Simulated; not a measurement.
Start from `COB(Br)C(C)C` and change one atom or group to get `COB(O)C(C)C`.

PBE0-D4/def2-TZVP geometries, multiplicity 1. Each molecule was computed in one conformer, which needn't be the lowest.

Scalar relativity is left out up to krypton.

| property | `COB(Br)C(C)C` |
| --- | --- |
| LUMO energy (PBE/def2-TZVPP) / eV | -1.01 |
| HOMO energy (ωB97M-V/def2-TZVPP) / eV | -10.12 |
| LUMO energy (B3LYP/def2-TZVPP) / eV | -0.25 |
| HOMO–LUMO gap (B3LYP/def2-TZVPP) / eV | 7.35 |
| LUMO energy (ωB97M-V/def2-TZVPP) / eV | 1.90 |
| HOMO–LUMO gap (PBE0/def2-TZVPP) / eV | 7.82 |

Q: What does the change do to each property? (An estimate is asked.)

A: Computed: 
```
                             property  `COB(O)C(C)C`  shift
    LUMO energy (PBE/def2-TZVPP) / eV           0.08   1.09
HOMO energy (ωB97M-V/def2-TZVPP) / eV         -10.42  -0.30
  LUMO energy (B3LYP/def2-TZVPP) / eV           0.58   0.83
HOMO–LUMO gap (B3LYP/def2-TZVPP) / eV           8.50   1.15
LUMO energy (ωB97M-V/def2-TZVPP) / eV           2.28   0.38
 HOMO–LUMO gap (PBE0/def2-TZVPP) / eV           9.01   1.19
```

With PBE0 the HOMO falls by 0.23 eV and the LUMO rises by 0.95 eV, so the gap widens by about 1.18 eV. PBE moves the HOMO by -0.10 eV and ωB97M-V by -0.30 eV.

B3LYP here is the variant with VWN-RPA as its local correlation; programs differ in this.

Spin–orbit coupling is left out; it splits and shifts lone-pair levels of the heavy atoms by tenths of an eV.

Positive LUMOs are unbound, so they and the gaps depend on the basis.

Wall times of runs on species here (17 to 18 atoms): PBE0-D4/def2-TZVPP single point (2 runs), 3.9 to 7.5 s each; B97M-V/def2-TZVPP single point (2 runs), 5.5 to 11 s each; wB97M-V/def2-TZVPP single point (2 runs), 7 to 14 s each; PBE0-D4/def2-TZVP relaxation (2 runs), 75 s to 1.8 min each. They ran on one NVIDIA H100 GPU, with 2 threads (processor not recorded). Some GPUs were shared, and the program was a development build.
